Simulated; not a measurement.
A set of 12 reactions (isomerisation), with CCSD(T)/CBS values in kJ/mol:

| reaction | ΔE |
| --- | --- |
| `O=CCCO` → `C=COCO` | 49.4 |
| `CB(F)CO` → `OCBCF` | 254.9 |
| `CCSBF` → `BCC(F)S` | 292.3 |
| `C=C1N[SiH]1N` → `NC1N=C1[SiH3]` | 172.0 |
| `NC[SiH](O)F` → `NCO[SiH2]F` | 51.8 |
| `C=[C](N)[GeH3]` → `C=[N][GeH2][CH3]` | -36.3 |
| `NC[SiH](O)F` → `N[SiH2]C(O)F` | 272.4 |
| `C[N]=[W]([CH3])(=[O])[N](C)C` → `C[N]=[W]([CH3])(=[N]C)[O]C` | 66.8 |
| `C=[C](N)[GeH3]` → `C/N=[CH]\[GeH3]` | 36.8 |
| `CNC(=O)[SiH3]` → `CN1C[SiH]1O` | -59.9 |
| `N=C([SiH3])CN` → `C[SiH](N)C=N` | -151.7 |
| `CB(F)CO` → `BC(O)CF` | 276.2 |

Calculated with an electronic-structure code (gas phase, PBE0-D4/def2-TZVP geometries, no zero-point term in ΔE). CBS: MP2 limit from def2 TZ/QZ plus the TZ coupled-cluster correction, frozen cores. DFT in def2-TZVPP. B3LYP here is the variant with VWN-RPA as its local correlation; programs differ in this. Elements past krypton have def2 core potentials. For Ge, W outer-core shells are correlated without core-valence functions, which leaves a few kJ/mol of doubt a bond. Scalar relativity is left out up to krypton. One conformer a species, not always the lowest. Close contacts that the SMILES don't draw, and that count in the energies: B···O 1.70 Å in `OCBCF`; S···B 2.15 Å in `BCC(F)S`; O···B 1.70 Å in `BC(O)CF`.

Problem. Give the mean, mean absolute and largest difference (level minus CCSD(T)/CBS, kJ/mol) for: PBE-D4, PBE0-D4, B3LYP-D4, ωB97X-V, ωB97M-V, B2PLYP, r2SCAN, B3LYP, HF/def2-TZVPP, MP2/def2-TZVPP, CCSD/def2-TZVPP, CCSD(T)/def2-TZVPP, MP2/def2-QZVPP, SCS-MP2/def2-QZVPP. (Estimate.)

Solution. The calculation gave: 
```
             level  mean  mean absolute  largest
            PBE-D4  -3.0           11.7    -29.5
           PBE0-D4  -0.9            6.5    -17.6
          B3LYP-D4   0.5            6.0     23.1
           ωB97X-V  -2.6            6.8    -16.0
           ωB97M-V  -1.2            3.2    -10.7
            B2PLYP   0.6            4.0     14.7
            r2SCAN   0.3            5.4     15.0
             B3LYP   0.2            7.0     24.4
     HF/def2-TZVPP   3.6           15.3     36.8
    MP2/def2-TZVPP   0.4            3.3     -7.9
   CCSD/def2-TZVPP  -1.1            3.9     -8.5
CCSD(T)/def2-TZVPP  -2.0            4.2    -10.7
    MP2/def2-QZVPP   1.7            4.8    -12.5
SCS-MP2/def2-QZVPP  -0.4            3.6      6.9
```

The largest T1 diagnostic in the set is 0.019, for `C[N]=[W]([CH3])(=[O])[N](C)C` (customary mark 0.02).

CCSD(T)/CBS is a level of theory with its own doubt, and the functionals carry their triple-zeta basis error, so these figures describe this set and don't rank the functionals.

Wall-clock times of runs on species here (11 to 20 atoms): PBE-D4/def2-TZVPP single point (21 runs), 1.4 to 13 s each on 4 to 5 threads, plus one NVIDIA H100 GPU for 2 of the runs; wB97X-V/def2-TZVPP single point (21 runs), 3.5 to 10 s each on 4 to 5 threads, plus one NVIDIA H100 GPU for 2 of the runs; MP2/def2-QZVPP single point (21 runs), 12 to 32 s each on 4 to 5 threads, plus one NVIDIA H100 GPU for 2 of the runs; PBE0-D4/def2-TZVP vibrational analysis (12 runs), 79 s to 3.1 min each on 4 threads. They ran on various AMD EPYC, Arm Neoverse and Intel Xeon processors. The hosts and some GPUs were shared, so the times are rough. The program was a development build.
